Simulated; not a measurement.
## Which is lower?

The two ends of one reaction step of CH$_{5}$ClO$_{2}$Si, singlet (PBE0-D4/def2-TZVP).

A:

```xyz
10
angstrom
Si -0.4865 1.5026 0.1978
O 0.5779 -0.0517 0.3530
C 0.2997 -1.3910 -0.0997
O 0.6260 2.4471 -0.2470
H 1.3848 0.3315 -0.0382
H -1.1402 1.4905 1.5214
Cl -1.9309 0.8089 -1.1039
H 0.1849 -1.4084 -1.1825
H -0.6297 -1.6925 0.3753
H 1.1140 -2.0371 0.2242
```

B:

```csv
atom,x (Å),y (Å),z (Å)
Si1,-0.2633,1.0409,0.2001
O2,0.6033,-0.3312,0.2101
C3,0.1072,-1.6389,0.0192
O4,0.7468,2.3081,0.2400
H5,1.4303,2.3703,-0.4297
H6,-1.1681,1.1707,1.3535
Cl7,-1.4193,1.0549,-1.5037
H8,-0.4240,-1.7245,-0.9331
H9,-0.5694,-1.9276,0.8298
H10,0.9565,-2.3228,0.0140
```

Basis: def2-TZVPP; cores frozen in the correlated methods. B3LYP uses VWN-RPA correlation.

Q: Which structure is lower at CCSD(T), and by how much? (Judge from chemistry; the value comes from the calculation.)

A: The calculation gives: B, by 46.51 kcal/mol (electronic energy, against the other). By their contacts, A is CH₅ClO₂Si ([CH3][OH][SiH]([O])[Cl]) and B is CH₅ClO₂Si ([CH3][O][SiH]([OH])[Cl]).

All methods give the same order:

| method | E(B) − E(A) (kcal/mol) |
| --- | --- |
| SPW92 | -42.97 |
| PBE-D4 | -42.04 |
| BLYP-D4 | -41.78 |
| r2SCAN-D4 | -45.55 |
| B97M-V | -46.29 |
| PBE0-D4 | -46.30 |
| B3LYP-D4 | -45.43 |
| r2SCAN0-D4 | -48.35 |
| BHLYP-D4 | -49.79 |
| CAM-B3LYP-D4 | -47.03 |
| wB97X-V | -47.06 |
| wB97M-V | -46.16 |
| B2PLYP | -45.67 |
| PBE-QIDH | -47.93 |
| RPA on PBE | -45.37 |
| HF | -54.60 |
| MP2 | -45.76 |
| CCSD | -48.16 |
| CCSD(T) | -46.51 |

The T1 diagnostic stays at or below 0.014.

Labels in which every atom is bracketed show which atoms are joined, not bond orders.

For scale, one of the runs: CCSD(T)/def2-TZVPP, 247 basis functions, launched by `dft run in.yaml --threads 4 --pin off --events-out ev --progress --plain --max-ram 9574MiB`. Time: 4.7 min of wall clock on 4 CPU threads of an AMD EPYC; the host was shared. Peak host memory: 5.1 GiB.
